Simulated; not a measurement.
Geometry optimisation, DFT PBE-D3(BJ), scalar-relativistic, plane waves, PAW.

Input:

```yaml
accuracy: low
crystal:
  lattice:
    - [6.92, 0.0, 0.0]
    - [3.46, 5.992896, 0.0]
    - [0.0, 0.0, 17.53254]
  atoms:
    - { symbol: Tl, position: [0.0, 0.0, 0.0570368] }
    - { symbol: Tl, position: [0.5, 0.0, 0.0570368] }
    - { symbol: Tl, position: [0.0, 0.5, 0.0570368] }
    - { symbol: Tl, position: [0.5, 0.5, 0.0570368] }
    - { symbol: Tl, position: [-0.1666667, 0.3333333, 0.214816] }
    - { symbol: Tl, position: [0.3333333, 0.3333333, 0.214816] }
    - { symbol: Tl, position: [-0.1666667, 0.8333333, 0.214816] }
    - { symbol: Tl, position: [0.3333333, 0.8333333, 0.214816] }
    - { symbol: Tl, position: [0.0, 0.0, 0.3725952] }
    - { symbol: Tl, position: [0.5, 0.0, 0.3725952] }
    - { symbol: Tl, position: [0.0, 0.5, 0.3725952] }
    - { symbol: Tl, position: [0.5, 0.5, 0.3725952] }
    - { symbol: C, position: [-0.0299716, 0.0074846, 0.5534018] }
    - { symbol: H, position: [0.1348248, -0.032651, 0.5328686] }
    - { symbol: H, position: [-0.1553373, 0.1721503, 0.5328686] }
    - { symbol: H, position: [-0.0710023, -0.1166559, 0.5328686] }
    - { symbol: H, position: [-0.0299716, 0.0074846, 0.615572] }
basis:
  ecutwfc: 420.0
kpoints:
  mp_grid: { grid: [2, 2, 1] }
hamiltonian:
  xc: pbe
  dispersion: d3bj
scf:
  occupations: { method: fermi_dirac, width: 0.05 }
  lower_state_search: "off"
relax:
  f_tol: 0.08
  max_steps: 25
  adjacent_minimum: "off"
  constraints: [{ sites: [0, 1, 2, 3] }]
```

Launched with:

```bash
$ dft run input.yaml --threads 2 --pin off --max-ram 5120MiB --backend cpu --events-out ev --progress --plain --runs-dir out
```

Question: Where does it end, and by what steps?

Answer: The forces met the threshold. The threshold is loose, so the end isn't yet a minimum. The force dipped under the threshold on the way, but the program's further checks kept it going. Limits of this set-up: coarse k mesh, thin slab, slab without dipole correction, low accuracy level. After 10 steps the energy has fallen by 0.679 eV; Tl11 moved furthest, 1.18 Å.

| step | energy less start (eV) | largest force component (eV/Å) | accepted |
| --- | --- | --- | --- |
| 0 | 0.0000 | 0.450 | yes |
| 1 | -0.2379 | 0.226 | yes |
| 2 | -0.3958 | 0.110 | yes |
| 3 | -0.4518 | 0.129 | yes |
| 4 | -0.4625 | 0.071 | yes |
| 5 | -0.4909 | 0.085 | yes |
| 6 | -0.5259 | 0.135 | yes |
| 7 | -0.5705 | 0.081 | yes |
| 8 | -0.6063 | 0.062 | yes |
| 9 | -0.6389 | 0.070 | yes |
| 10 | -0.6795 | 0.079 | yes |

```xyz
17
Lattice="6.9200 0.0000 0.0000 3.4600 5.9929 0.0000 0.0000 0.0000 17.5325" Properties=species:S:1:pos:R:3
Tl 0.000 0.000 1.000
Tl 3.460 0.000 1.000
Tl 1.730 2.996 1.000
Tl 5.190 2.996 1.000
Tl 0.114 2.025 3.857
Tl 3.477 2.142 4.097
Tl 1.785 5.123 4.026
Tl 5.343 5.016 3.832
Tl 0.898 -0.074 6.731
Tl 4.318 0.021 7.198
Tl 2.546 2.991 7.384
Tl 6.080 2.920 6.842
C 0.017 0.025 10.704
H 1.033 -0.282 10.432
H -0.194 1.009 10.273
H -0.698 -0.704 10.308
H -0.074 0.072 11.794
```

Run time: 81 s on 2 threads of Intel(R) Xeon(R) Platinum 8375C CPU @ 2.90GHz (Ice Lake), with other jobs on the host, peak memory 1.2 GiB.
